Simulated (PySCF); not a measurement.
## Simulated characterisation data

Gas phase, equivalent nuclei averaged, one computed conformer, relativity neglected. Shieldings: GIAO PBE0/pcSseg-1; GFN2-xTB structure; PySCF 2.14.

Scale: $^{1}$H (σref 31.72) and $^{13}$C (σref 186.93) against TMS (reference shieldings calculated alike). Splittings of carbon signals by F and P are missing where no couplings were computed. Where no couplings were computed, multiplicities follow the n + 1 count of equivalent neighbours, and m marks all less simple cases (inequivalent or close neighbours, rings, F or P nearby). Shifts are as computed. Against solution values, carbons near 30 ppm lie about +3 ppm off and those near 130 ppm about +5 ppm; carbons on Cl a further +6 ppm. Of 1309 compounds with measured shifts, 239 miss one by over three times the rms of a fit or turn the order of signals round; such compounds aren't used in these exercises. Carbons bonded to Cl come out too deshielded.

**1.** SMILES [C@@]1(C)(C(F)(F)F)CCO1, C5H7F3O. $^{1}$H NMR (500 MHz, computed): δ 4.81 (m, 1H), 4.60 (m, 1H), 2.86 (m, 1H), 2.48 (m, 1H), 1.57 (s, 3H). $^{13}$C{$^{1}$H} NMR (computed): δ 135.3, 85.4, 68.1, 30.7, 23.2.

**2.** `InChI=1S/C5H7F3O/c1-9-4(2-3-4)5(6,7)8/h2-3H2,1H3`. $^{1}$H NMR (500 MHz, computed): δ 3.59 (s, 3H), 1.03 (m, 2H), 1.02 (m, 2H). $^{13}$C{$^{1}$H} NMR (computed): δ 135.2 (C), 64.0 (C), 59.7 (CH3), 13.1 (CH2).

**3.** SMILES C=CCOC(F)(F)CF, C5H7F3O. $^{1}$H NMR (500 MHz, computed): δ 6.31 (m, 1H), 5.69 (m, 1H), 5.59 (m, 1H), 4.83 (d, 2H), 4.75 (m, 2H). $^{13}$C{$^{1}$H} NMR (computed): δ 142.2 (CH), 129.1 (C), 124.9 (CH2), 86.0 (CH2), 69.3 (CH2).

**4.** SMILES C=C1C[C@@H]1C1(Cl)C[SiH2]C1, C7H11ClSi. $^{1}$H NMR (500 MHz, computed): δ 6.14 (m, 1H), 6.00 (m, 1H), 4.59 (m, 1H), 4.19 (m, 1H), 2.47 (m, 1H), 2.36 (m, 1H), 2.13 (m, 1H), 2.02 (m, 1H), 1.62 (m, 1H), 1.34 (m, 1H), 1.03 (m, 1H). $^{13}$C{$^{1}$H} NMR (computed): δ 140.8, 113.6, 74.5, 33.2, 31.8, 24.0, 10.3.

**5.** `C[C@@]12C[C@H](OC(F)F)C[C@@H]1O2`, C7H10F2O2. $^{1}$H NMR (500 MHz, computed): δ 6.14 (m, 1H), 4.23 (m, 1H), 2.84 (m, 1H), 2.53 (m, 1H), 2.34 (m, 1H), 2.06 (m, 1H), 1.65 (m, 1H), 1.46 (s, 3H). $^{13}$C{$^{1}$H} NMR (computed): δ 127.1 (CH), 84.6 (CH), 63.3 (C), 60.7 (CH), 42.7 (CH2), 41.0 (CH2), 20.4 (CH3).

Timing: 5 timed runs behind this (PBE0/pcSseg-1 NMR shielding; inputs of 16 to 21 atoms) took 50 s to 1.8 min of wall time each (median 64 s), on one thread of Arm Neoverse N1 or Arm Neoverse V1. The hosts were shared with other jobs, which can slow a run.
